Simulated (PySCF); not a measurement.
The same groups moved round the core (benzothiophene methyl+silyl). Gas-phase values, no solvent. Strings in code marks are SMILES.

The S1 excitation (TDA) from two functionals at the same geometries (B3LYP-D3(BJ)/def2-SVP), both in PySCF: PBE-D3(BJ)/def2-TZVP and M06-2X/def2-TZVP. Excitations are Tamm–Dancoff values on a coarser integration grid. The basis has no diffuse functions, so Rydberg states are missing or too high.

| species | PBE-D3(BJ)/def2-TZVP (eV) |
|---|---|
| `c12ccc([SiH3])c(c1scc2)C` | 4.13 |
| `c1(c(c2c(s1)cccc2)C)[SiH3]` | 4.06 |
| `c1csc2c1cc(C)cc2[SiH3]` | 4.16 |
| `c12c(c(ccc2)[SiH3])cc(C)s1` | 4.17 |
| `Cc1cc2ccc([SiH3])cc2s1` | 4.18 |
| `Cc1ccc([SiH3])c2ccsc12` | 4.20 |

**Question.** What does M06-2X/def2-TZVP give for each?

**Answer.** 
- `c12ccc([SiH3])c(c1scc2)C`: 4.72
- `c1(c(c2c(s1)cccc2)C)[SiH3]`: 4.74
- `c1csc2c1cc(C)cc2[SiH3]`: 4.77
- `c12c(c(ccc2)[SiH3])cc(C)s1`: 4.81
- `Cc1cc2ccc([SiH3])cc2s1`: 4.77
- `Cc1ccc([SiH3])c2ccsc12`: 4.81
Over these rows, drawn at random from the members with no instability flagged (it was tested for open shells, ions and some series alone), PBE minus M06-2X: mean -0.62 eV, from -0.68 eV to -0.59 eV.
